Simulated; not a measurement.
Values are calculated unless marked as measured or tabulated.
Q: Level of theory: scalar-relativistic Kohn-Sham, SCAN, spin-polarised, spherical densities, finite nucleus; open shells are filled with parallel spins first (spin-orbit coupling, left out, can overturn this in heavy ions); meta-GGA in the generalised Kohn-Sham scheme; Fermi nuclear charge, rms radius of each element as measured or else 0.836 A^(1/3) + 0.57 fm (a radial shooting solver on a logarithmic mesh with Libxc functionals). Each species is in its NIST ground configuration. Rank Db3+, Sg3+, Hs3+, Bh3+ by mean radius of the outermost orbital (bohr), largest first.

A: Hs3+ 2.36, Db3+ 2.04, Sg3+ 1.96, Bh3+ 1.89.

Timing: 8 timed runs behind this took 0.41 to 0.44 s of wall time each (median 0.42 s), on one thread (processor not recorded).
